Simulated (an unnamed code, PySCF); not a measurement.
C₂H₈FNSi₂, SMILES N[Si@@H]1[C@H](C[SiH2]1)F. Atoms are numbered in the order given.

```xyz
14

N      2.4766     0.4044    -0.4868
Si     0.9316     0.0529     0.1847
Si    -0.9225     1.4818     0.3442
C     -1.6795    -0.2530     0.0176
C     -0.4963    -0.8707    -0.7443
F     -0.4986    -2.2622    -0.7370
H      3.2732    -0.2031    -0.3272
H      2.5936     0.9698    -1.3202
H      1.1592    -0.6781     1.4687
H     -1.1286     2.4076    -0.8136
H     -1.3626     2.1594     1.5994
H     -1.7707    -0.7557     0.9986
H     -2.6517    -0.3357    -0.4952
H     -0.5367    -0.5429    -1.8040
```
Charge 0, spin multiplicity 1.

Coordinates come from a r2SCAN-D4/def2-SVP optimisation. The structure was generated by enumeration; whether it is a known compound was not checked. One conformer was computed; it need not be the lowest.

Two levels are set side by side: PBE-D3(BJ)/def2-SVP (unnamed code) and r2SCAN-D4/def2-SVP (unnamed code). Each level has its own optimised geometry; the coordinates shown are those of the second. Frequencies come from the Hessian of PySCF at each geometry. Differences are taken from unrounded values.

```
quantity                            r2SCAN-D4  PBE-D3(BJ)  PBE-D3(BJ) minus r2SCAN-D4
----------------------------------  ---------  ----------  --------------------------
mean bond length (Å)                    1.477       1.486                       0.008
bond N1–Si2 (Å)                         1.721       1.735                       0.014
bond Si2–Si3 (Å)                        2.346       2.350                       0.004
bond Si2–C5 (Å)                         1.938       1.951                       0.013
bond Si3–C4 (Å)                         1.921       1.931                       0.010
bond C4–C5 (Å)                          1.537       1.541                       0.004
bond C5–F6 (Å)                          1.392       1.395                       0.004
bond N1–H7 (Å)                          1.014       1.022                       0.008
bond N1–H8 (Å)                          1.014       1.022                       0.008
bond Si2–H9 (Å)                         1.495       1.506                       0.011
bond Si3–H10 (Å)                        1.497       1.507                       0.010
bond Si3–H11 (Å)                        1.493       1.503                       0.011
bond C4–H12 (Å)                         1.106       1.113                       0.007
bond C4–H13 (Å)                         1.102       1.109                       0.007
bond C5–H14 (Å)                         1.110       1.118                       0.008
highest harmonic wavenumber (cm⁻¹)       3695        3599                         -96
mean harmonic wavenumber (cm⁻¹)          1197        1167                         -30
zero-point energy (kcal/mol)            61.60       60.06                       -1.54
```
